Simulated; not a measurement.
# Nudged elastic band run: BClFH$_{5}$N$_{2}$

Input:

```yaml
crystal:
  periodic: [false, false, false]
  atoms:
    - { symbol: B, position_ang: [-0.016981, -0.186836, -0.257968] }
    - { symbol: F, position_ang: [-0.0326, -0.400312, 1.109802] }
    - { symbol: "N", position_ang: [1.25286, -0.080063, -0.871574] }
    - { symbol: H, position_ang: [2.110224, -0.120631, -0.324701] }
    - { symbol: H, position_ang: [1.396144, 0.119888, -1.858152] }
    - { symbol: "N", position_ang: [-1.271116, -0.112693, -0.907514] }
    - { symbol: H, position_ang: [-2.141653, -0.145947, -0.38116] }
    - { symbol: H, position_ang: [-1.389868, 0.098672, -1.895034] }
    - { symbol: Cl, position_ang: [-0.195108, 2.609773, 1.901675] }
    - { symbol: H, position_ang: [-0.1229, 1.308647, 1.776225] }
basis:
  gaussian: { orbitals: def2-SVP }
hamiltonian:
  xc: pbe
  dispersion: d4
neb:
  order_check: false
  images: 3
  f_tol: 0.03
  max_iterations: 60
  climbing: false
  final_atoms:
    - { symbol: B, position_ang: [-0.03989038, 0.64343985, -0.5574156] }
    - { symbol: F, position_ang: [-0.0786455, -0.20353223, 2.29749521] }
    - { symbol: "N", position_ang: [1.23667982, 0.15105903, -0.89727551] }
    - { symbol: H, position_ang: [1.38150507, -0.73819855, -1.37235014] }
    - { symbol: H, position_ang: [2.08860774, 0.57674632, -0.54036062] }
    - { symbol: "N", position_ang: [-1.28177752, 0.102201, -0.94766855] }
    - { symbol: H, position_ang: [-1.37403139, -0.79231166, -1.42598426] }
    - { symbol: H, position_ang: [-2.16266888, 0.49633485, -0.62672362] }
    - { symbol: Cl, position_ang: [-0.09052787, 2.18510256, 0.42809119] }
    - { symbol: H, position_ang: [-0.0902491, 0.66965682, 1.9337909] }
  initial_path:
    images:
      - { positions_ang: [[-0.016981, -0.186836, -0.257968], [-0.0326, -0.400312, 1.109802], [1.25286, -0.080063, -0.871574], [2.110224, -0.120631, -0.324701], [1.396144, 0.119888, -1.858152], [-1.271116, -0.112693, -0.907514], [-2.141653, -0.145947, -0.38116], [-1.389868, 0.098672, -1.895034], [-0.195108, 2.609773, 1.901675], [-0.1229, 1.308647, 1.776225]] }
      - { positions_ang: [[-0.00849348, -0.09222435, -0.1268586], [-0.00956197, -0.18655261, 1.39190696], [1.29442012, -0.04768186, -0.82647909], [1.95332108, -0.52980383, -0.67395464], [1.59268423, 0.50808335, -1.46749269], [-1.30981069, -0.05782687, -0.83370325], [-2.08094442, -0.48033445, -0.51247431], [-1.49444125, 0.45190763, -1.64680275], [-0.22535359, 2.32758945, 1.27940967], [-0.12281804, 1.19734153, 1.7080477]] }
      - { positions_ang: [[-5.95e-06, 0.0023873, 0.0042508], [0.01347605, 0.02720678, 1.67401193], [1.33598024, -0.01530072, -0.78138419], [1.79641817, -0.93897665, -1.02320828], [1.78922447, 0.89627871, -1.07683337], [-1.34850537, -0.00296073, -0.75989251], [-2.02023585, -0.81472189, -0.64378862], [-1.5990145, 0.80514325, -1.3985715], [-0.25559917, 2.0454059, 0.65714434], [-0.12273608, 1.08603607, 1.63987041]] }
      - { positions_ang: [[-0.01994817, 0.32291358, -0.2765824], [-0.03258472, -0.08816273, 1.98575357], [1.28633003, 0.06787915, -0.83932985], [1.58896162, -0.8385876, -1.19777921], [1.93891611, 0.73651251, -0.808597], [-1.31514145, 0.04962014, -0.85378053], [-1.69713362, -0.80351678, -1.03488644], [-1.88084169, 0.65073905, -1.01264756], [-0.17306352, 2.11525423, 0.54261776], [-0.10649259, 0.87784644, 1.78683066]] }
      - { positions_ang: [[-0.03989038, 0.64343985, -0.5574156], [-0.0786455, -0.20353223, 2.29749521], [1.23667982, 0.15105903, -0.89727551], [1.38150507, -0.73819855, -1.37235014], [2.08860774, 0.57674632, -0.54036062], [-1.28177752, 0.102201, -0.94766855], [-1.37403139, -0.79231166, -1.42598426], [-2.16266888, 0.49633485, -0.62672362], [-0.09052787, 2.18510256, 0.42809119], [-0.0902491, 0.66965682, 1.9337909]] }
```

Run as:

```bash
$ dft run input.yaml --threads 2 --pin off --max-ram 3072MiB --backend cpu --events-out ev --progress --plain --runs-dir out
```

Output, in part (warnings, iteration lines, the closing report on the highest movable image, with atoms numbered from 0):

```
NEB end point (image 0): max|allowed force component| = 7.613e-3 eV/Å (the criterion of neb.relax_end_points is 1.000e-2)
NEB end point (image 4): max|allowed force component| = 2.701e-2 eV/Å (the criterion of neb.relax_end_points is 1.000e-2)
NEB iter   1: max|band force component| = 1.527e1 eV/Å  barrier→ = 4.1375 eV  barrier← = 3.6556 eV  Δτ_max = 0.2000 Å  (137 SCF iters)
NEB iter   2: max|band force component| = 2.135e0 eV/Å  barrier→ = 2.4311 eV  barrier← = 1.9492 eV  Δτ_max = 0.1887 Å  (102 SCF iters)
NEB iter   3: max|band force component| = 9.154e-1 eV/Å  barrier→ = 1.9275 eV  barrier← = 1.4457 eV  Δτ_max = 0.1987 Å  (89 SCF iters)
NEB iter   4: max|band force component| = 6.540e-1 eV/Å  barrier→ = 1.6204 eV  barrier← = 1.1385 eV  Δτ_max = 0.1971 Å  (94 SCF iters)
NEB iter   5: max|band force component| = 7.418e-1 eV/Å  barrier→ = 1.3958 eV  barrier← = 0.9140 eV  Δτ_max = 0.1007 Å  (97 SCF iters)
NEB iter   6: max|band force component| = 7.100e-1 eV/Å  barrier→ = 1.2794 eV  barrier← = 0.7975 eV  Δτ_max = 0.1042 Å  (85 SCF iters)
NEB iter   7: max|band force component| = 1.169e0 eV/Å  barrier→ = 1.0966 eV  barrier← = 0.6148 eV  Δτ_max = 0.0505 Å  (84 SCF iters)
NEB iter   8: max|band force component| = 1.164e0 eV/Å  barrier→ = 1.0113 eV  barrier← = 0.5294 eV  Δτ_max = 0.0492 Å  (86 SCF iters)
NEB iter   9: max|band force component| = 9.725e-1 eV/Å  barrier→ = 0.9011 eV  barrier← = 0.4193 eV  Δτ_max = 0.1009 Å  (87 SCF iters)
NEB iter  10: max|band force component| = 5.200e-1 eV/Å  barrier→ = 0.8247 eV  barrier← = 0.3428 eV  Δτ_max = 0.1659 Å  (84 SCF iters)
NEB iter  11: max|band force component| = 4.646e-1 eV/Å  barrier→ = 0.8150 eV  barrier← = 0.3331 eV  Δτ_max = 0.1907 Å  (84 SCF iters)
NEB iter  12: max|band force component| = 3.557e-1 eV/Å  barrier→ = 0.8189 eV  barrier← = 0.3370 eV  Δτ_max = 0.1465 Å  (87 SCF iters)
NEB iter  13: max|band force component| = 1.983e-1 eV/Å  barrier→ = 0.8057 eV  barrier← = 0.3238 eV  Δτ_max = 0.0818 Å  (84 SCF iters)
NEB iter  14: max|band force component| = 1.270e-1 eV/Å  barrier→ = 0.8129 eV  barrier← = 0.3310 eV  Δτ_max = 0.0532 Å  (84 SCF iters)
NEB iter  15: max|band force component| = 1.120e-1 eV/Å  barrier→ = 0.8136 eV  barrier← = 0.3317 eV  Δτ_max = 0.0281 Å  (86 SCF iters)
NEB iter  16: max|band force component| = 8.794e-2 eV/Å  barrier→ = 0.8088 eV  barrier← = 0.3270 eV  Δτ_max = 0.0103 Å  (85 SCF iters)
NEB iter  17: max|band force component| = 5.161e-2 eV/Å  barrier→ = 0.8087 eV  barrier← = 0.3268 eV  Δτ_max = 0.0131 Å  (88 SCF iters)
NEB iter  18: max|band force component| = 2.416e-2 eV/Å  barrier→ = 0.8099 eV  barrier← = 0.3280 eV  Δτ_max = 0.0000 Å  (168 SCF iters)
Total energy: -18959.54760703 eV, -696.7505233155 hartree
Atom 0 at     0.058434     0.604544    -0.556495 Å, force    -0.008001     0.082555    -0.055903 eV/Å
Atom 1 at    -0.492539    -0.316947     1.933404 Å, force    -0.025480     0.019911     0.128192 eV/Å
Atom 2 at     1.335549     0.191876    -0.934811 Å, force     0.001536     0.002463    -0.006744 eV/Å
Atom 3 at     1.452636    -0.618283    -1.543638 Å, force     0.003343    -0.051316     0.051188 eV/Å
Atom 4 at     2.197582     0.644402    -0.634522 Å, force    -0.004080     0.012957    -0.010903 eV/Å
Atom 5 at    -1.156099    -0.103240    -0.894795 Å, force     0.000216     0.041352    -0.025475 eV/Å
Atom 6 at    -1.473466    -0.651064    -0.080192 Å, force     0.068142    -0.023336    -0.139729 eV/Å
Atom 7 at    -1.922044     0.530547    -1.146831 Å, force    -0.056712     0.005106     0.082412 eV/Å
Atom 8 at     0.009387     2.196600     0.414436 Å, force     0.011551    -0.025990    -0.069338 eV/Å
Atom 9 at    -0.420439     0.612061     1.735044 Å, force     0.009484    -0.063702     0.046300 eV/Å
Dipole moment:     0.207149     0.015620    -0.266637 e Å
```

The run converged. No image climbed, so the highest image needn't sit at the top of the path. A band with more images between the same ends climbed to 1.32 eV, so this one has probably stepped over the top. So few images can step over the top or miss a turn of the path. The orbitals stay closed-shell, which can raise the energy where a bond breaks towards radicals; this wasn't checked here.

Final band (atoms are numbered from 1 in the order of the input):

```
image  path coordinate (Å)  energy (kJ/mol)  B1–F2 (Å)  Cl9–H10 (Å)  B1–Cl9 (Å)
    0                 0.00              0.0       1.38         1.31        3.54
    1                 1.66             37.5       1.39         1.31        3.21
    2                 3.32             51.3       1.43         1.34        2.77
    3                 4.98             78.1       2.71         2.11        1.87
    4                 6.65             46.5       2.98         2.14        1.83
```

The run took 91 s on 2 threads of Arm Neoverse V1, on a shared host, peak memory 0.14 GiB.
